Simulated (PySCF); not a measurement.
**Po (polonium, neutral) across methods**

[Xe] 4f14 5d10 6s2 6p3 6d1, high-spin 5D determinant (an excited configuration). Computed with PySCF 2.14 in aug-cc-pwCVTZ-PP with ECP60MDF (8s7p6d4f1g, 96 functions), with a scalar-relativistic core potential.

```csv
method,E (hartree),mean ε 6s β (eV),mean ε 6p α (eV),mean ε 6d α (eV),Σ⟨r²⟩ (bohr²),⟨S²⟩
LDA,-237.2439,-18.672,-8.536,0.031,83.80,6.001
UHF,-236.50716,-20.770,-12.561,-1.416,84.00,6.005
PBE,-237.5795,-18.173,-8.427,-0.016,83.84,6.001
r2SCAN,-237.6636,-18.173,-8.897,0.032,83.50,6.003
TPSS,-237.4795,-18.028,-8.501,0.036,83.84,6.001
M06-L,-237.6655,-18.179,-8.161,0.082,84.67,6.001
PBE0,-237.5608,-19.150,-9.627,-0.430,83.51,6.002
PW91,-237.6690,-18.247,-8.473,-0.037,83.75,6.001
```

Task: Estimate the same row for BHandHLYP.

Result: E (hartree) = -237.4397; mean ε 6s β (eV) = -20.194; mean ε 6p α (eV) = -10.494; mean ε 6d α (eV) = -0.595; Σ⟨r²⟩ (bohr²) = 83.70; ⟨S²⟩ = 6.001.

Energies and moments cover only the electrons outside the core potential. Spin-orbit coupling is strong in this species (close to jj coupling), so the high-spin LS determinant is a model state, not a physical level. The outer electron is Rydberg-like, and this basis confines it to a smaller radius and binds it less than a complete one would.

The highest occupied level is positive at LDA, r2SCAN, TPSS, M06-L: only the finite basis holds that electron, which in a density functional comes from self-interaction.
